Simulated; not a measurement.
C₂H₅BSi, SMILES `C#CB[SiH3]`, relaxed with RKS PBE0-D4/def2-TZVP from a PBE-D4/def2-SVP geometry. The force threshold is 0.005 eV/Å; the program also tests the step.

Total charge 0; spin multiplicity 1.

Start:

```xyz
9

C     0.051    2.356    0.983
C    -0.110    1.133    0.913
B    -0.291   -0.353    0.777
Si    0.127   -1.239   -0.997
H     0.190    3.427    1.053
H    -0.691   -0.993    1.733
H     1.546   -0.928   -1.408
H    -0.045   -2.735   -0.990
H    -0.777   -0.668   -2.064
```

```
step  energy (eV)  largest force (eV/Å)  largest move (Å)
   1  -10700.8863                 1.886             0.000
   2  -10700.9364                 0.148             0.042
   3  -10700.9377                 0.025             0.008
   4  -10700.9378                 0.003             0.002
```

End:

```xyz
9

C     0.051    2.327    0.975
C    -0.108    1.128    0.907
B    -0.289   -0.350    0.771
Si    0.128   -1.228   -0.998
H     0.187    3.382    1.044
H    -0.685   -0.969    1.714
H     1.532   -0.919   -1.393
H    -0.042   -2.705   -0.977
H    -0.773   -0.666   -2.044
```

Run time 13 s (2 threads of an Arm Neoverse V2 on a shared host); peak host memory 0.31 GiB.
